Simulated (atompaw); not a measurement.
**neptunium: one change to a PAW (atompaw) potential, before and after**

atompaw 4.2.0.5 input, output lines left out:

```
Np 93
LDA-PW loggrid 2001 logderivrange -5 5 251
7 7 6 5 0 0
7 1 0
6 2 1
5 3 4
0 0 0
c
c
c
c
c
v
v
c
c
c
c
v
v
c
c
c
v
c
v
3
3.00 2.55 2.70 2.15
n
n
y
0.15
n
y
0.7
n
custom rrkj gramschmidtortho sinc
bessel
2.20
3.00
3.00
3.00
3.00
3.00
3.00
3.00
```

Change: reference 5f4 6s2 6p6 6d1 7s1.75 7p0.

Cutoffs: the cutoffs (Ry, on a coarse ladder) from which the occupation-weighted sum of valence levels, in a spherical-Bessel basis at the reference potential, stays within 10 and 1 mRy of its value at 400 Ry; they do not see the model core or the augmentation charge, which bear on the density cutoff.

Task: What does the change do?

Result: The potential gets neither clearly harder nor softer (15 Ry and 21 Ry → 15 Ry and 21 Ry); the range in which the d phases agree widens (upper end 3.0 → at the end of the scan); neither file shows a bound ghost.

| quantity | base | changed |
| --- | --- | --- |
| cutoff, loose | 15 Ry | 15 Ry |
| cutoff, tight | 21 Ry | 21 Ry |
| bound ghosts | none | none |
| s: phases at 3.02 bohr within 0.05 rad from the reference energy up to (Ry; the scan ends near 5) | to the end of the scan | to the end of the scan |
| p: phases at 3.02 bohr within 0.05 rad from the reference energy up to (Ry; the scan ends near 5) | 1.0 | 0.9 |
| d: phases at 3.02 bohr within 0.05 rad from the reference energy up to (Ry; the scan ends near 5) | 3.0 | to the end of the scan |
| f: phases at 3.02 bohr within 0.05 rad from the reference energy up to (Ry; the scan ends near 5) | 1.2 | 1.2 |
| lowest overlap eigenvalue by channel | s 0.06, p 0.09, d 0.89, f 0.92 | s 0.06, p 0.10, d 0.61, f 0.92 |

 The cutoffs see the waves, projectors and local potential, not the compensation charge or the core.

Of two timed runs behind this, the shorter needed 1.4 s of wall time and the longer 2.1 s, on one thread (processor not recorded).
